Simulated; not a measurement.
Reaction (redistribution): `[CH3][W]([CH3])(=[O])=[O]` + `CB(N)[SiH3]` → `[CH3][W]([NH2])(=[O])=[O]` + `CB(C)[SiH3]`

Program: an electronic-structure code. Geometries: PBE0-D4/def2-TZVP. ΔE: electronic, gas phase. CBS: MP2 limit from def2 TZ/QZ plus the TZ coupled-cluster correction, frozen cores. DFT in def2-TZVPP. B3LYP here is the variant with VWN-RPA as its local correlation; programs differ in this. Elements past krypton have def2 core potentials. For W outer-core shells are correlated without core-valence functions, which leaves a few kJ/mol of doubt a bond. One conformer a species, not always the lowest.

```json
{"level": "PBE-D4", "ΔE (kcal/mol)": "9.2", "difference from CCSD(T)/CBS": "0.6"}
{"level": "B3LYP-D4", "ΔE (kcal/mol)": "8.6", "difference from CCSD(T)/CBS": "0.0"}
{"level": "r2SCANh-D4", "ΔE (kcal/mol)": "8.6", "difference from CCSD(T)/CBS": "0.0"}
{"level": "r2SCAN0-D4", "ΔE (kcal/mol)": "8.7", "difference from CCSD(T)/CBS": "0.1"}
{"level": "ωB97M-V", "ΔE (kcal/mol)": "8.7", "difference from CCSD(T)/CBS": "0.1"}
{"level": "B2PLYP", "ΔE (kcal/mol)": "9.1", "difference from CCSD(T)/CBS": "0.5"}
{"level": "revPBE", "ΔE (kcal/mol)": "9.1", "difference from CCSD(T)/CBS": "0.5"}
{"level": "BLYP", "ΔE (kcal/mol)": "9.0", "difference from CCSD(T)/CBS": "0.4"}
{"level": "r2SCAN", "ΔE (kcal/mol)": "8.6", "difference from CCSD(T)/CBS": "0.0"}
{"level": "PBE0", "ΔE (kcal/mol)": "9.1", "difference from CCSD(T)/CBS": "0.5"}
{"level": "MP2/def2-SVP", "ΔE (kcal/mol)": "10.7", "difference from CCSD(T)/CBS": "2.1"}
{"level": "CCSD/def2-SVP", "ΔE (kcal/mol)": "10.1", "difference from CCSD(T)/CBS": "1.5"}
{"level": "CCSD(T)/def2-SVP", "ΔE (kcal/mol)": "10.3", "difference from CCSD(T)/CBS": "1.7"}
{"level": "CCSD/def2-TZVPP", "ΔE (kcal/mol)": "8.9", "difference from CCSD(T)/CBS": "0.3"}
{"level": "MP2/CBS(def2)", "ΔE (kcal/mol)": "9.1", "difference from CCSD(T)/CBS": "0.5"}
{"level": "CCSD/CBS(def2)", "ΔE (kcal/mol)": "8.4", "difference from CCSD(T)/CBS": "-0.2"}
{"level": "CCSD(T)/CBS", "ΔE (kcal/mol)": "8.6", "difference from CCSD(T)/CBS": "0"}
```

Largest T1 diagnostic among the species: 0.023, so the coupled-cluster value is less sure than usual.

In def2-TZVPP, CCSD(T) changes the Hartree–Fock value by +2.0 kcal/mol (the triples alone add +0.3 kcal/mol) and MP2 changes it by +2.5 kcal/mol. At CCSD(T), def2-SVP lies +1.7 kcal/mol from the extrapolated value and def2-TZVPP +0.5 kcal/mol. Leaving LDA and LC-ωPBE aside and taking each functional with its dispersion term where it has one, the values, not all of them listed here, spread over 1.5 kcal/mol, from B97M-V to PBE-QIDH.

CCSD(T)/CBS has its own doubt, a few kJ/mol and more with outer-core shells, so smaller differences from it don't rank the levels.

Wall-clock times of runs on species here (10 to 13 atoms): PBE-D4/def2-TZVPP single point (4 runs), 1.9 to 4.8 s each; LC-wPBE/def2-TZVPP single point (3 runs), 2.4 to 4.6 s each; r2SCANh-D4/def2-TZVPP single point (4 runs), 3.6 to 9 s each; B97M-V/def2-TZVPP single point (4 runs), 7 to 17 s each; PBE0-D4/def2-TZVP relaxation (4 runs), 26 to 54 s each; CCSD(T)/def2-TZVPP single point (4 runs), 86 s to 12 min each. They ran on 2 to 4 threads of Arm Neoverse V1 or Arm Neoverse V2. The hosts were shared, so the times are rough. The program was a development build.
